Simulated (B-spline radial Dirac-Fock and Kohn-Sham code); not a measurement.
The L2-M23M23 Auger spectrum of Np

System: neutral neptunium, configuration [Rn] 5f4 7s2 7p1 (not the ground configuration).

Model: Dirac-Fock (average of configuration) total-energy differences with a finite nucleus, the Breit interaction including its frequency dependence, and self-energy and vacuum-polarisation corrections. Program: a radial finite-basis atomic code. The two-hole levels come from diagonalising the Coulomb interaction among the jj configurations; intensities are independent-particle Coulomb rates. Kinetic energies are from the vacuum level. The model has no electron correlation. Open outer shells are spectators and are not coupled to the holes.

| kinetic energy (eV) | J | leading jj holes (weight) | leading LS term (weight) |
| --- | --- | --- | --- |
| 10742.2 | 0 | M2M2 (1.00) | ³P0 (0.66) |
| 11685.3 | 2 | M2M3 (1.00) | ¹D2 (0.68) |
| 11697.8 | 1 | M2M3 (1.00) | ³P1 (1.00) |
| 12603.0 | 0 | M3M3 (1.00) | ¹S0 (0.66) |
| 12627.9 | 2 | M3M3 (1.00) | ³P2 (0.68) |

The intensity is shared as follows: 11685.3 eV 48.2 %, 10742.2 eV 28.5 %, 11697.8 eV 22.3 %, 12603.0 eV 0.6 %, 12627.9 eV 0.4 %.

The strongest line, by its leading LS label ¹D2, lies at 11685.3 eV. The mean weight of the leading component is 1.00 in jj and 0.73 in LS coupling, so jj labels describe these levels better.

Values without a named source are computed, but for edge energies of neutral atoms, which are taken from tables.
